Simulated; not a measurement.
The same molecule with X = F, Cl, Br. PBE0-D4/def2-TZVP geometries, multiplicity 1. Each molecule was computed in one conformer, which needn't be the lowest.

Scalar relativity is left out up to krypton.

```csv
X,molecule,mean X–Zn bond length / Å,HOMO energy (B3LYP/def2-TZVPP) / eV,HOMO–LUMO gap (ωB97M-V/def2-TZVPP) / eV,HOMO energy (PBE/def2-TZVPP) / eV
F,`C[S][Zn][F]`,1.750,-6.93,9.76,-5.96
Cl,`C[S][Zn][Cl]`,2.099,-6.86,9.78,-5.91
```

**Question.** Give the row for X = Br, `C[S][Zn][Br]`. (Estimate.)

**Answer.** The calculation gave: 
```json
{"X": "Br", "molecule": "`C[S][Zn][Br]`", "mean X–Zn bond length / Å": "2.237", "HOMO energy (B3LYP/def2-TZVPP) / eV": "-6.83", "HOMO–LUMO gap (ωB97M-V/def2-TZVPP) / eV": "9.67", "HOMO energy (PBE/def2-TZVPP) / eV": "-5.88"}
```

From F to Br the mean X–Zn bond length rises at each step, by 0.487 Å in all; the HOMO energy (B3LYP/def2-TZVPP) rises at each step, by 0.10 eV in all; the HOMO–LUMO gap (ωB97M-V/def2-TZVPP) isn't monotonic: highest at Cl, lowest at Br; the HOMO energy (PBE/def2-TZVPP) rises at each step, by 0.08 eV in all. Bonds lengthen as the atom grows down the group.

B3LYP here is the variant with VWN-RPA as its local correlation; programs differ in this.

Spin–orbit coupling is left out; it splits and shifts lone-pair levels of the heavy atoms by tenths of an eV.

Positive LUMOs are unbound, so they and the gaps depend on the basis.

Wall-clock times of runs on species here (7 atoms): PBE0-D4/def2-TZVPP single point (3 runs), 2 to 2.2 s each; B97M-V/def2-TZVPP single point (3 runs), 4.2 to 6.5 s each; PBE0-D4/def2-TZVP relaxation (3 runs), 20 to 31 s each; PBE0-D4/def2-TZVP vibrational analysis (3 runs), 54 to 73 s each. They ran on 4 threads of various Arm Neoverse and Intel Xeon processors. The hosts were shared, and the program was a development build.
